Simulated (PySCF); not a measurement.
C2H7GeNS2.
Z-matrix (Å and degrees, PBE0-D3(BJ)/def2-SVP geometry), rows numbered from 1:
```
N 
Ge  1  1.8203
S   2  2.2423  1  120.15
C   3  1.8289  2   95.06  1   -99.65
C   4  1.5158  3  112.05  2   -43.27
S   5  1.8281  4  112.43  3    61.03
H   1  1.0163  2  115.17  3    53.08
H   1  1.0165  2  115.88  3   -76.96
H   2  1.5364  1  106.08  3   124.26
H   4  1.1011  3  105.71  2  -163.24
H   4  1.1008  3  109.93  2    80.19
H   5  1.1004  4  110.61  3   -61.88
H   5  1.1014  4  110.20  3   178.36
```

Computed at PBE0/pcSseg-1 (PySCF, non-relativistic), with Q(14N) = 0.02044 b, Q(73Ge) = −0.196 b, Q(33S) = −0.0678 b: N1, 14N (I = 1): χzz = -4.423 MHz, η = 0.138; Ge2, 73Ge (I = 9/2): χzz = -52.37 MHz, η = 0.615; S3, 33S (I = 3/2): χzz = 37.74 MHz, η = 0.727; S6, 33S (I = 3/2): χzz = 38.38 MHz, η = 0.700.

(1) Where would the pure quadrupole (NQR) lines of 14N at N1 fall for the rigid, isolated species?

(2) Find the zero-field quadrupole resonance frequencies of 73Ge at Ge2.

(3) Find the zero-field quadrupole resonance frequencies of 33S at S3.

(4) Where would the pure quadrupole (NQR) lines of 33S at S6 fall for the rigid, isolated species?

## Answers

(1) From ν± = (3/4)|χ|(1 ± η/3) and ν0 = |χ|η/2: ν+ 3.469 MHz, ν− 3.165 MHz, ν0 0.305 MHz (nitrogen bonded to Ge and 2 H).

(2) From the eigenvalues of H = χ/[4I(2I − 1)] × [3Iz² − I(I + 1) + η(Ix² − Iy²)], steps between neighbouring levels, labelled as for η = 0: ±1/2↔±3/2 5.646 MHz, ±3/2↔±5/2 4.228 MHz, ±5/2↔±7/2 6.045 MHz, ±7/2↔±9/2 8.455 MHz (germanium bonded to N, 2 S and H).

(3) From ν = (|χ|/2)√(1 + η²/3): ν = 20.46 MHz (sulfur bonded to C and Ge).

(4) From ν = (|χ|/2)√(1 + η²/3): ν = 20.70 MHz (sulfur bonded to C and Ge).

In a crystal, neighbours and librations shift these lines. The calculation is non-relativistic, for germanium too. The small basis limits the accuracy of the gradients.

The run behind these numbers computed NMR shieldings as well. On an Arm Neoverse N1 with one thread (shared host), this took 36 s.

One conformer stands for the species.
